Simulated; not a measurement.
The numbers below are computed, except where a source is named.
Neutral meitnerium, 109 electrons, occupied as [Rn] 5f14 6d7 7s2 (a chosen configuration; the ground configuration is not known). Level of theory: Dirac Kohn-Sham, SOGGA, spin-unpolarised, spherical densities, point nucleus; open shells are shared between the two j in proportion to 2j + 1 (a radial shooting solver on a logarithmic mesh with Libxc functionals).

Unscreened Slater integrals over Kohn-Sham orbitals (eV). Large and small components are both included. Empty in this configuration: 7p1/2.

integral           value
F0(6d5/2,6d5/2)   11.970
F2(6d5/2,6d5/2)   6.1667
F4(6d5/2,6d5/2)   4.0544
F0(6d5/2,6d3/2)   12.497
F2(6d5/2,6d3/2)   6.4407
G2(6d5/2,6d3/2)   6.4046
G4(6d5/2,6d3/2)   4.2260
F0(6d5/2,7s1/2)   10.170
G2(6d5/2,7s1/2)   3.9770
F0(6d5/2,6p3/2)   14.168
F2(6d5/2,6p3/2)   6.6971
G1(6d5/2,6p3/2)   7.5059
G3(6d5/2,6p3/2)   4.6780
F0(6d5/2,7p1/2)   8.2356
G3(6d5/2,7p1/2)   1.9147
F0(6d3/2,6d3/2)   13.100
F2(6d3/2,6d3/2)   6.8178
F0(6d3/2,7s1/2)   10.453
G2(6d3/2,7s1/2)   3.5883
F0(6d3/2,6p3/2)   15.077
F2(6d3/2,6p3/2)   7.4743
G1(6d3/2,6p3/2)   8.8567
G3(6d3/2,6p3/2)   5.5147
F0(6d3/2,7p1/2)   8.3816
G1(6d3/2,7p1/2)   2.3878
F0(7s1/2,7s1/2)   9.1915
F0(7s1/2,6p3/2)   11.226
G1(7s1/2,6p3/2)   1.5718
F0(7s1/2,7p1/2)   7.7431
G1(7s1/2,7p1/2)   4.8022
F0(6p3/2,6p3/2)   18.422
F2(6p3/2,6p3/2)   10.073
F0(6p3/2,7p1/2)   8.7512
G2(6p3/2,7p1/2)  0.55459
F0(7p1/2,7p1/2)   6.8304

Time and hardware: the calculation behind this took 0.35 s on one thread (processor not recorded).
